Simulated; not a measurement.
`O=C=N[SiH](F)Cl` + `[CH3][Zn][F]` → `C[SiH](F)N=C=O` + `[F][Zn][Cl]` at 600 K and 1 bar (redistribution).

Calculated with an electronic-structure code (gas phase, PBE0-D4/def2-TZVP geometries, no zero-point term in ΔE). CCSD(T)/CBS adds triple-zeta CCSD(T) − MP2 to the extrapolated MP2 energy (def2 sets, frozen cores). Scalar relativity is left out up to krypton. Each species was taken in one conformer, which may not be the lowest.

| species | CCSD(T)/CBS energy (Eh) | H − E (kJ/mol) | S (J/(mol·K)) |
| --- | --- | --- | --- |
| `O=C=N[SiH](F)Cl` | -1017.33874 | 127.4 | 440.1 |
| `[CH3][Zn][F]` | -1918.06698 | 136.7 | 332.6 |
| `C[SiH](F)N=C=O` | -597.38266 | 227.8 | 464.3 |
| `[F][Zn][Cl]` | -2338.03728 | 39.0 | 311.0 |

H − E and S are ideal-gas, rigid-rotor, harmonic terms from PBE0-D4/def2-TZVP, for one conformer and one mirror image of each species. 1 Eh = 2625.50 kJ/mol, R = 8.31446 J/(mol·K).

**Question.** By hand: ΔE, ΔH, ΔS and ΔG.

**Answer.** ΔE = (-597.38266) + (-2338.03728) − (-1017.33874) − (-1918.06698) = -0.01422 Eh = -37.3 kJ/mol. Δ(H − E) = 227.8 + 39.0 − 127.4 − 136.7 = 2.7, so ΔH = -34.6 kJ/mol. ΔS = 464.3 + 311.0 − 440.1 − 332.6 = 2.6 J/(mol·K). ΔG = -34.6 − 600 × (2.6)/1000 = -36.2 kJ/mol.

**Question.** By hand: the equilibrium constant, and the temperature at which ΔG would vanish if ΔH and ΔS stayed fixed.

**Answer.** log₁₀ K = −ΔG/(RT ln 10) = 3.2. ΔH and −TΔS have one sign here, so there is no such temperature. One of them is within its doubt of zero, so this could turn.

The number of gas molecules stays the same, so ΔS is small and ΔH decides. A doubt of 5 kJ/mol in ΔE shifts log₁₀ K by 0.4 here. Other conformers and mirror images would add mixing entropy, several J/(mol·K) or more a flexible species. Modes under 60 cm⁻¹, often nearly free rotors, make the harmonic entropy too high. These are equilibria of isolated gas molecules and say nothing of rates. Largest T1 diagnostic: 0.016 (customary marks: 0.02 for closed shells, 0.045 for open ones).

Wall times of runs on species here (3 to 10 atoms): PBE0-D4/def2-TZVP relaxation (4 runs), 4.8 to 82 s each; PBE0-D4/def2-TZVP vibrational analysis (4 runs), 14 s to 2.2 min each. They ran on 4 threads of various Arm Neoverse and Intel Xeon processors (where recorded). Some hosts were shared with other jobs. The program was a development build.
